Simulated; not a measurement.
No0.5+, 101.5 electrons, occupied as [Hg] 5f14 7s2 6p(up 2.75, down 2.75) (fractional occupations, a model configuration). Method: scalar-relativistic Kohn-Sham, r2SCAN, spin-polarised, spherical densities, finite nucleus; meta-GGA in the generalised Kohn-Sham scheme; Fermi nuclear charge, rms radius 5.9 fm (estimated from 0.836 A^(1/3) + 0.57 fm); computed with a radial shooting solver on a logarithmic mesh with Libxc functionals.

Unscreened Slater integrals over Kohn-Sham orbitals (eV). They are taken over the spin-up orbitals.

| integral | value |
|---|---|
| F0(7s,7s) | 7.0333 |
| F0(7s,5f) | 8.9681 |
| G3(7s,5f) | 0.42103 |
| F0(7s,6p) | 8.6809 |
| G1(7s,6p) | 0.86597 |
| F0(7s,6s) | 8.8769 |
| G0(7s,6s) | 0.29990 |
| F0(5f,5f) | 23.954 |
| F2(5f,5f) | 11.753 |
| F4(5f,5f) | 7.6488 |
| F6(5f,5f) | 5.6103 |
| F0(5f,6p) | 18.192 |
| F2(5f,6p) | 7.6949 |
| G2(5f,6p) | 4.8239 |
| G4(5f,6p) | 3.5634 |
| F0(5f,6s) | 21.551 |
| G3(5f,6s) | 6.4512 |
| F0(6p,6p) | 15.858 |
| F2(6p,6p) | 8.6254 |
| F0(6p,6s) | 17.568 |
| G1(6p,6s) | 10.552 |
| F0(6s,6s) | 20.260 |

Derived for the open shells (J is the average intra-shell exchange parameter used in DFT+U). 6p: J = F2/5 = 1.725 eV.

The run behind this took 0.47 s (wall time) on one thread (processor not recorded).
